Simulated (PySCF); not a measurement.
## Mayer bond orders and bond lengths

Species: C₇H₉F₃P (charge +1).
Numbering: `[CH2:1]=[CH:2][P@@H+:3](/[CH:4]=[CH:5]/[CH3:6])[C:7]([F:8])=[C:9]([F:10])[F:11]` (hydrogens: H12, H13 on C1; H14 on C2; H15 on P3; H16 on C4; H17 on C5; H18, H19, H20 on C6)

Cartesian coordinates in Å at the GFN2-xTB level; atoms count from 1:
```
atom  x, y, z in Å
C1    -1.8763   -1.8808   -0.9711
C2    -2.0592   -1.0487    0.0461
P3    -0.7226   -0.0859    0.7554
C4     0.7967   -0.1428   -0.1628
C5     1.9857   -0.3523    0.4164
C6     3.2644   -0.3954   -0.3121
C7    -1.3061    1.6256    0.9655
F8    -1.3396    2.0813    2.2164
C9    -1.6221    2.3624   -0.1005
F10   -2.0281    3.5919   -0.1634
F11   -1.5258    1.7899   -1.2928
H12   -2.6954   -2.4524   -1.3773
H13   -0.9137   -2.0273   -1.4352
H14   -3.0271   -0.9059    0.5135
H15   -0.5098   -0.4415    2.0715
H16    0.6987    0.0230   -1.2299
H17    2.0453   -0.5083    1.4879
H18    3.1364   -0.2634   -1.3828
H19    3.9249    0.3837    0.0703
H20    3.7686   -1.3424   -0.1180
```

Bond orders from the PBE0/pcSseg-1 density (PySCF). The structure is a single GFN2-xTB conformer in the gas phase; no vibrational or solvent corrections.

(1) Where do the orders between heavy atoms depart from those drawn in the SMILES?

(2) Set the Mayer orders of the bonds beside their lengths.

Results:

(1) The largest departure is 0.349, at C7–C9 (drawn double, 1.651). Drawn double or triple, more than 0.30 short of the drawn order: C7–C9 (1.651). The SMILES, with its formal charges, is one Lewis structure only.

(2) 
| bond | drawn as | length (Å) | Mayer order |
| --- | --- | --- | --- |
| C1–C2 | double | 1.327 | 1.922 |
| C2–P3 | single | 1.794 | 0.991 |
| P3–C4 | single | 1.776 | 1.052 |
| C4–C5 | double | 1.339 | 1.753 |
| C5–C6 | single | 1.472 | 1.091 |
| P3–C7 | single | 1.820 | 0.935 |
| C7–F8 | single | 1.332 | 0.965 |
| C7–C9 | double | 1.334 | 1.651 |
| C9–F10 | single | 1.296 | 1.101 |
| C9–F11 | single | 1.326 | 1.005 |
| C1–H12 | single | 1.078 | 0.934 |
| C1–H13 | single | 1.079 | 0.945 |
| C2–H14 | single | 1.084 | 0.919 |
| P3–H15 | single | 1.380 | 0.924 |
| C4–H16 | single | 1.084 | 0.909 |
| C5–H17 | single | 1.084 | 0.951 |
| C6–H18 | single | 1.086 | 0.962 |
| C6–H19 | single | 1.091 | 0.923 |
| C6–H20 | single | 1.090 | 0.925 |

Bonds between the same two heavy elements. C–C: lowest C5–C6 (1.091, 1.472 Å), highest C1–C2 (1.922, 1.327 Å); in 1 of the 6 pairs the longer bond (by over 0.003 Å) has the higher order (by 0.02 or more). C–P: lowest P3–C7 (0.935, 1.820 Å), highest P3–C4 (1.052, 1.776 Å). C–F: lowest C7–F8 (0.965, 1.332 Å), highest C9–F10 (1.101, 1.296 Å).

**Question.** Sum the orders of all bonds at each heavy atom with more than one neighbour and set the sums beside the valence in the SMILES.

**Answer.** C1 3.801 (drawn 4), C2 3.832 (drawn 4), P3 3.902 (drawn 4), C4 3.714 (drawn 4), C5 3.795 (drawn 4), C6 3.901 (drawn 4), C7 3.551 (drawn 4), C9 3.757 (drawn 4). Orders between atoms that aren't bonded are not in these sums.

Mayer orders depend on the basis set.

Time and hardware: the PBE0/pcSseg-1 NMR shielding run behind this (20 atoms in its input) took 89 s on one thread of Arm Neoverse N1, with a peak memory of 1 GiB. The host was shared with other jobs, which can slow a run.
